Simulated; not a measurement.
The neon ion Ne2+, 8 electrons, occupied as [He] 2s1 2p4 3p1 (not the ground configuration).

Calculated with a radial shooting solver on a logarithmic mesh with Libxc functionals: scalar-relativistic Kohn-Sham, RPBE, spin-polarised, spherical densities, finite nucleus; open shells are filled with parallel spins first; Fermi nuclear charge, rms radius 3.0055 fm.

Energy parts (eV):
part                     energy
total                 -3384.235
kinetic                3386.443
electron-nucleus      -7749.258
Hartree                1274.616
exchange-correlation   -296.035

Orbitals (lengths in bohr, moments of r in powers of bohr; r(90%) holds 90 % of the orbital's charge):
| orbital | occ. | eigenvalue (eV) | r(90%) |
|---|---|---|---|
| 1s up | 1 | -902.2548 | 0.282 |
| 1s down | 1 | -899.0177 | 0.282 |
| 2s up | 1 | -95.0030 | 1.24 |
| 2s down | 0 | -85.7526 | 1.28 |
| 2p up | 3 | -71.9041 | 1.25 |
| 2p down | 1 | -62.7199 | 1.32 |
| 3s up | 0 | -21.7169 | 3.70 |
| 3p up | 1 | -17.0559 | 4.14 |
| 3d up | 0 | -11.3374 | 4.90 |

The highest occupied level is 3p up at -17.056 eV. The configuration is held as typed, so some empty levels lie below it. Summed over all electrons, <r^2> = 12.58 bohr^2, which gives a Langevin (diamagnetic) susceptibility term of -9.96 x 10^-6 cm^3/mol. The electron density at the nucleus is 637.9 e/bohr^3 (large components only). The density falls to 0.001 e/bohr^3 at r = 3.82 bohr. Spin moment in Bohr magnetons: 4. The spin density at the nucleus is 21.30 e/bohr^3 (1s -0.66, 2s 21.96).

The run behind this took 0.1 s (wall time) on one thread (processor not recorded).
